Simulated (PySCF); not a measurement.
Intended: H2BrIn, singlet, at a GFN2-xTB geometry (such geometries of metal compounds can be far from the true shape) (core potentials on In), PBE0/def2-SVP (PySCF).

Input for PySCF:
```python
from pyscf import gto, scf, dft

mol = gto.Mole()
mol.atom = '''
    In   -0.512845   -0.819044    0.160591
    H     0.036822   -1.926588    1.341689
    H    -1.933513   -1.102543   -0.747764
    Br    0.772174    1.233209   -0.241797
'''
mol.basis = 'def2-svp'
mol.ecp = {'In': 'def2-svp'}
mol.charge = 0
mol.spin = 0
mol.verbose = 4
mol.build()

mf = dft.RKS(mol)
mf.xc = '25*HF + 0.75*PBE, PBE'
mf.kernel()
```

Output, abridged:

```
cycle= 29 E= -5589.68013582612  delta_E= -1.91e-09  |g|= 0.00176  |ddm|= 0.000212
  HOMO = -22.7686754442907  LUMO = -7.88053095047236  gap/eV = 405.12705
cycle= 30 E= -5589.68013583209  delta_E= -5.96e-09  |g|= 0.00174  |ddm|= 0.000138
  HOMO = -22.7686871977247  LUMO = -7.88052533797958  gap/eV = 405.12752
cycle= 31 E= -5589.68013581569  delta_E= 1.64e-08  |g|= 0.00178  |ddm|= 0.000145
  HOMO = -22.7686915179242  LUMO = -7.88050972452984  gap/eV = 405.12806
cycle= 32 E= -5589.68013588847  delta_E= -7.28e-08  |g|= 0.00177  |ddm|= 0.000702
  HOMO = -22.7686314535873  LUMO = -7.8805568530677  gap/eV = 405.12515
cycle= 33 E= -5589.6801358272  delta_E= 6.13e-08  |g|= 0.00161  |ddm|= 0.000388
  HOMO = -22.7684146215705  LUMO = -7.88068331183171  gap/eV = 405.11580
cycle= 34 E= -5589.68013565877  delta_E= 1.68e-07  |g|= 0.000899  |ddm|= 0.000533
  HOMO = -22.7683833718167  LUMO = -7.88070678979158  gap/eV = 405.11431
cycle= 35 E= -5589.68013567177  delta_E= -1.3e-08  |g|= 0.000981  |ddm|= 0.000119
  HOMO = -22.7684402596942  LUMO = -7.88066046952174  gap/eV = 405.11712
cycle= 36 E= -5589.68013563792  delta_E= 3.39e-08  |g|= 0.000719  |ddm|= 0.000229
  HOMO = -22.7684150058042  LUMO = -7.88068010921362  gap/eV = 405.11590
cycle= 37 E= -5589.68013562266  delta_E= 1.53e-08  |g|= 0.000693  |ddm|= 0.000155
  HOMO = -22.7684247778197  LUMO = -7.88067183340713  gap/eV = 405.11639
cycle= 38 E= -5589.68013562181  delta_E= 8.52e-10  |g|= 0.000683  |ddm|= 3.23e-05
  HOMO = -22.7684700221783  LUMO = -7.8806319345849  gap/eV = 405.11871
cycle= 39 E= -5589.68013562354  delta_E= -1.73e-09  |g|= 0.000719  |ddm|= 0.000146
  HOMO = -22.7683700403556  LUMO = -7.88071602810503  gap/eV = 405.11370
cycle= 40 E= -5589.68013561812  delta_E= 5.42e-09  |g|= 0.000644  |ddm|= 0.000318
  HOMO = -22.7683519333502  LUMO = -7.88072824832  gap/eV = 405.11288
cycle= 41 E= -5589.68013562767  delta_E= -9.54e-09  |g|= 0.000673  |ddm|= 0.000136
  HOMO = -22.7683650635692  LUMO = -7.8807182493505  gap/eV = 405.11350
cycle= 42 E= -5589.68013559826  delta_E= 2.94e-08  |g|= 0.000559  |ddm|= 0.000258
  HOMO = -22.7684402386219  LUMO = -7.88065039508624  gap/eV = 405.11740
cycle= 43 E= -5589.68013561665  delta_E= -1.84e-08  |g|= 0.000456  |ddm|= 0.000196
  HOMO = -22.7684828303957  LUMO = -7.88061445759586  gap/eV = 405.11953
cycle= 44 E= -5589.68013563174  delta_E= -1.51e-08  |g|= 0.000455  |ddm|= 0.000119
  HOMO = -22.7684862843071  LUMO = -7.88061083358  gap/eV = 405.11973
cycle= 45 E= -5589.68013563119  delta_E= 5.49e-10  |g|= 0.000443  |ddm|= 1.52e-05
  HOMO = -22.7685483546184  LUMO = -7.88055193981931  gap/eV = 405.12302
cycle= 46 E= -5589.6801356378  delta_E= -6.6e-09  |g|= 0.000352  |ddm|= 0.000165
  HOMO = -22.7685591974045  LUMO = -7.88054171002101  gap/eV = 405.12359
cycle= 47 E= -5589.6801356457  delta_E= -7.9e-09  |g|= 0.000363  |ddm|= 8.81e-05
  HOMO = -22.768590913371  LUMO = -7.88051337847134  gap/eV = 405.12522
cycle= 48 E= -5589.68013564398  delta_E= 1.72e-09  |g|= 0.000385  |ddm|= 0.000117
  HOMO = -22.7685402698851  LUMO = -7.8805563995657  gap/eV = 405.12268
cycle= 49 E= -5589.68013564329  delta_E= 6.89e-10  |g|= 0.000328  |ddm|= 0.000174
  HOMO = -22.7685428346808  LUMO = -7.88055004367828  gap/eV = 405.12292
cycle= 50 E= -5589.68013564728  delta_E= -3.99e-09  |g|= 0.000317  |ddm|= 0.000107
SCF not converged.
SCF energy = -5589.68013564728
```

Task: Find the mistake and give the fix.

Result: Exact exchange was typed in per cent. The run doesn't converge: `SCF not converged.`. Mend: '0.25*HF + 0.75*PBE, PBE'.
```diff
 mf = dft.RKS(mol)
-mf.xc = '25*HF + 0.75*PBE, PBE'
+mf.xc = 'pbe0'
 mf.kernel()
```
The mended run converges to -2764.89981 Eh.
